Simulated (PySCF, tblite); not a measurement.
Isomers of C6H10F (doublet state), one GFN2-xTB conformer each. Single-point energies are computed at B3LYP/pcH-1 (PySCF, gas phase, no added dispersion term), electronic only. GFN2-xTB treats the open shell by occupation alone, and not every SCF solution was tested for stability.

```json
{"SMILES": "CC[C@H](C)/C=[C]\\F", "GFN2-xTB relative energy (kJ/mol)": "87.3"}
{"SMILES": "C[C]1CC[C@@H]1CF", "GFN2-xTB relative energy (kJ/mol)": "0.0"}
```

Conformers: `[CH3:1][CH2:2][C@H:3]([CH3:4])/[CH:5]=[C:6]\[F:7]` (doublet state) with C1–C2–C3–C4 -175°, C2–C3–C5–C6 -122°; `[CH3:1][C:2]1[CH2:3][CH2:4][C@@H:5]1[CH2:6][F:7]` (doublet state) with C4–C5–C6–F7 74°.

**Question.** What does B3LYP/pcH-1 give for the same structures?

**Answer.** 
| SMILES | B3LYP/pcH-1 E (Eh) | B3LYP/pcH-1 (kJ/mol) | GFN2-xTB (kJ/mol) | point group |
| --- | --- | --- | --- | --- |
| C[C]1CC[C@@H]1CF | -334.44151 | 0.0 | 0.0 | C1 |
| CC[C@H](C)/C=[C]\F | -334.42627 | 40.0 | 87.3 | C1 |

Both levels put the same isomer lowest. As drawn, the lower has a four-membered ring, which the higher lacks.

**Question.** What happens when harmonic zero-point energies from GFN2-xTB frequencies are added?

**Answer.** 
```
            SMILES  ZPE (kJ/mol)  electronic (kJ/mol)  with ZPE (kJ/mol)
  C[C]1CC[C@@H]1CF         373.0                  0.0                0.0
CC[C@H](C)/C=[C]\F         374.9                 40.0               42.0
```

The zero-point energies span 1.9 kJ/mol. The order is unchanged.

Wall-clock times with 17 atoms in the input: PySCF (2 runs), 52 to 75 s each. They ran on one thread of Arm Neoverse V2. The times give a sense of scale. The hosts were shared, so the times are rough.
